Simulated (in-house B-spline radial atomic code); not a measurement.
Atomic self-consistent-field run: Rn3+ (with a hole in an inner shell). Method: Dirac-Hartree-Fock, average of configuration, Fermi nucleus of rms radius 5.6915 fm. Calculated with a B-spline radial code for spherical atoms.

Command:
```bash
python run_scf.py task.json out
```
Settings (nuclear radius in fm, mass in u):
```
Z                86
configuration    2s2 2p6 3s2 3p6 3d10 4s2 4p6 4d10 4f14 5s2 5p6 5d10 6s2 6p5
hamiltonian      dirac
method           hf
spin_polarised   False
nucleus          fermi
rms_radius       5.6915
atomic_mass      222.01758
speed_of_light   137.035999084
```

Output (hartree, bohr):
```
 radial grid: 77 intervals, B-splines of order 8, outer radius 51.8919 bohr

 iter        energy (Eh)    residual
    1      -16256.936859    2.64e+00
    2      -16265.515674    4.92e-01
    3      -16269.128726    9.98e-02
    4      -16269.238517    3.43e-02
    5      -16269.242659    7.34e-03
    6      -16269.243717    3.26e-03
    7      -16269.243852    1.37e-04
    8      -16269.243852    2.68e-05
    9      -16269.243852    4.25e-06
   10      -16269.243852    1.61e-07

 total energy                    -16269.24385
 kinetic                           18512.1541
 electron-nucleus                 -42711.2585
 electron-electron                  7929.8606

 first-order corrections (not in the total)
   Gaunt                            11.1468
   retardation                      -1.1134
   frequency dependence             -0.0472
   self-energy                       6.1097
   Uehling                          -1.1267
   Wichmann-Kroll                    0.0552
   recoil                            0.0276

 orbital      occ     eigenvalue          <r>       <r^2>       <1/r>       <r^4>       r_max    small
 2s1/2      2.000      -698.8831    0.0613968  0.00453365      27.893  3.6437e-05     0.05282  2.63e-02
 2p1/2      2.000      -681.2561    0.0496747  0.00310837     27.9799 2.05073e-05     0.03785  2.66e-02
 2p3/2      4.000      -571.4262    0.0591081  0.00425555     21.5499 3.55785e-05     0.04605  2.30e-02
 3s1/2      2.000      -177.3185     0.158828   0.0290225     10.2536   0.0012786      0.1478  9.03e-03
 3p1/2      2.000      -167.0570     0.148749   0.0258978     10.2028   0.0010694      0.1364  9.02e-03
 3p3/2      4.000      -141.7833     0.165708   0.0319283     8.51292   0.0016009      0.1527  7.98e-03
 3d3/2      4.000      -122.4291     0.143183   0.0240674     8.42272  0.00102404      0.1177  7.89e-03
 3d5/2      6.000      -117.0624     0.148377   0.0257184     8.05209  0.00115494      0.1222  7.60e-03
 4s1/2      2.000       -45.7296     0.346885    0.135873     4.37699    0.026476      0.3297  3.19e-03
 4p1/2      2.000       -40.7469     0.344367    0.134969     4.28878   0.0267471      0.3245  3.11e-03
 4p3/2      4.000       -34.2299     0.377616    0.161998     3.72687   0.0384152      0.3559  2.74e-03
 4d3/2      4.000       -25.3790     0.376406    0.163347     3.54534   0.0414069      0.3445  2.54e-03
 4d5/2      6.000       -24.1181     0.387097    0.172519     3.41637   0.0460722      0.3542  2.44e-03
 4f5/2      6.000       -12.3022     0.383632    0.173242     3.11658   0.0547651      0.3064  2.07e-03
 4f7/2      8.000       -11.9915     0.389115    0.178086     3.06797   0.0577607      0.3108  2.03e-03
 5s1/2      2.000       -10.6956     0.744311    0.618672     1.87569    0.539258       0.699  9.28e-04
 5p1/2      2.000        -8.6790      0.77661    0.677013     1.77518    0.660996      0.7197  8.51e-04
 5p3/2      4.000        -7.2520     0.851408    0.813494     1.57469    0.956769       0.787  7.31e-04
 5d3/2      4.000        -4.0164     0.974004     1.07877     1.35073     1.79029      0.8646  5.61e-04
 5d5/2      6.000        -3.8005      1.00402     1.14598     1.30286     2.02151      0.8899  5.30e-04
 6s1/2      2.000        -2.4005      1.69362      3.1985    0.771232     14.6266       1.545  2.07e-04
 6p1/2      1.667        -1.7907      1.86775     3.90338     0.69451     22.1309       1.683  1.72e-04
 6p3/2      3.333        -1.5515      2.06113     4.74762    0.619269     32.6253       1.858  1.42e-04
```

Run time, properties included: 1.8 s on 1 thread of Arm Neoverse V1 (shared host).

For the Dirac Hamiltonian the kinetic term is c α·p + (β - 1)c².
